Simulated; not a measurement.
A set of 12 reactions (isomerisation), with CCSD(T)/CBS values in kJ/mol:

```
                           reaction      ΔE
                `O=CCS` → `CC(O)=S`   -49.6
       `NC1N[SiH2]1` → `C=N[SiH2]N`  -169.9
     `NC(F)O[SiH3]` → `CO[SiH](N)F`  -300.6
`C/C([SiH3])=C\F` → `C=C(C)[SiH2]F`  -203.6
           `C#CCCCC` → `C1CC1C1CC1`    11.4
    `C#COC[SiH3]` → `CC1[SiH2]C1=O`   -99.8
   `C=C(F)N[SiH3]` → `FC1NC[SiH2]1`    91.6
              `C1=NCCS1` → `C#CSCN`   156.3
`C1N[SiH2][Se]1` → `N=C[SiH2][SeH]`    67.9
    `C/N=C\[SiH2]S` → `C[SiH]1NCS1`  -138.1
 `OC1COB1[SiH3]` → `CB(O)[SiH]1CO1`  -143.4
               `C=CN=O` → `OC1=CN1`    63.8
```

Calculated with an electronic-structure code (gas phase, PBE0-D4/def2-TZVP geometries, no zero-point term in ΔE). CBS: MP2 limit from def2 TZ/QZ plus the TZ coupled-cluster correction, frozen cores. Double bonds are as drawn, so ΔE can hold a change between cis and trans. Functionals use def2-TZVPP. B3LYP here is the variant with VWN-RPA as its local correlation; programs differ in this. For Se outer-core shells are correlated without core-valence functions, which leaves a few kJ/mol of doubt a bond. Scalar relativity is left out up to krypton. Each species was taken in one conformer, which may not be the lowest. Close contacts that the SMILES don't draw, and that count in the energies: Si···N 2.29 Å in `FC1NC[SiH2]1`.

Task: Give the mean, mean absolute and largest difference (level minus CCSD(T)/CBS, kJ/mol) for: PBE-D4, PBE0-D4, B3LYP-D4, PBE0, HF/def2-TZVPP, MP2/def2-TZVPP, SCS-MP2/def2-TZVPP, CCSD/def2-TZVPP, CCSD(T)/def2-TZVPP, HF/def2-QZVPP, MP2/def2-QZVPP, SCS-MP2/def2-QZVPP, HF/CBS(def2), MP2/CBS(def2). (An estimate is asked.)

Result: the program gave:
```json
{"level": "PBE-D4", "mean": "1.3", "mean absolute": "15.9", "largest": "-34.3"}
{"level": "PBE0-D4", "mean": "-0.4", "mean absolute": "15.6", "largest": "-40.3"}
{"level": "B3LYP-D4", "mean": "3.2", "mean absolute": "7.2", "largest": "16.1"}
{"level": "PBE0", "mean": "-0.4", "mean absolute": "15.2", "largest": "-39.8"}
{"level": "HF/def2-TZVPP", "mean": "7.6", "mean absolute": "18.9", "largest": "-41.1"}
{"level": "MP2/def2-TZVPP", "mean": "-3.3", "mean absolute": "6.1", "largest": "-13.1"}
{"level": "SCS-MP2/def2-TZVPP", "mean": "1.3", "mean absolute": "3.5", "largest": "-7.7"}
{"level": "CCSD/def2-TZVPP", "mean": "2.8", "mean absolute": "5.1", "largest": "8.3"}
{"level": "CCSD(T)/def2-TZVPP", "mean": "2.9", "mean absolute": "4.6", "largest": "9.5"}
{"level": "HF/def2-QZVPP", "mean": "7.0", "mean absolute": "18.5", "largest": "-41.6"}
{"level": "MP2/def2-QZVPP", "mean": "-5.2", "mean absolute": "8.3", "largest": "-17.4"}
{"level": "SCS-MP2/def2-QZVPP", "mean": "-0.6", "mean absolute": "4.3", "largest": "7.3"}
{"level": "HF/CBS(def2)", "mean": "6.9", "mean absolute": "18.5", "largest": "-41.6"}
{"level": "MP2/CBS(def2)", "mean": "-6.2", "mean absolute": "9.7", "largest": "-20.4"}
```

The largest T1 diagnostic in the set is 0.017, for `CC(O)=S` (customary mark 0.02).

CCSD(T)/CBS is a level of theory with its own doubt, and the functionals carry their triple-zeta basis error, so these figures describe this set and don't rank the functionals.

Wall times of runs on species here (7 to 16 atoms): PBE-D4/def2-TZVPP single point (24 runs), 1.1 to 12 s each on 2 to 4 threads, plus one NVIDIA H100 GPU for 2 of the runs; PBE0-D4/def2-TZVPP single point (24 runs), 0.85 to 5.5 s each on 2 to 4 threads, plus one NVIDIA H100 GPU for 2 of the runs; B3LYP-D4/def2-TZVPP single point (24 runs), 1 to 9 s each on 2 to 4 threads, plus one NVIDIA H100 GPU for 2 of the runs; PBE0-D4/def2-TZVP relaxation (24 runs), 6.5 to 78 s each on 2 to 4 threads, plus one NVIDIA H100 GPU for 2 of the runs; CCSD(T)/def2-TZVPP single point (24 runs), 9 s to 19 min each on 2 to 4 threads, plus one NVIDIA H100 GPU for 2 of the runs; PBE0-D4/def2-TZVP vibrational analysis (14 runs), 28 s to 4.4 min each on 2 to 4 threads, plus one NVIDIA H100 GPU for 2 of the runs. They ran on various AMD EPYC, Arm Neoverse and Intel Xeon processors (where recorded). Some hosts and some GPUs were shared with other jobs. The program was a development build.
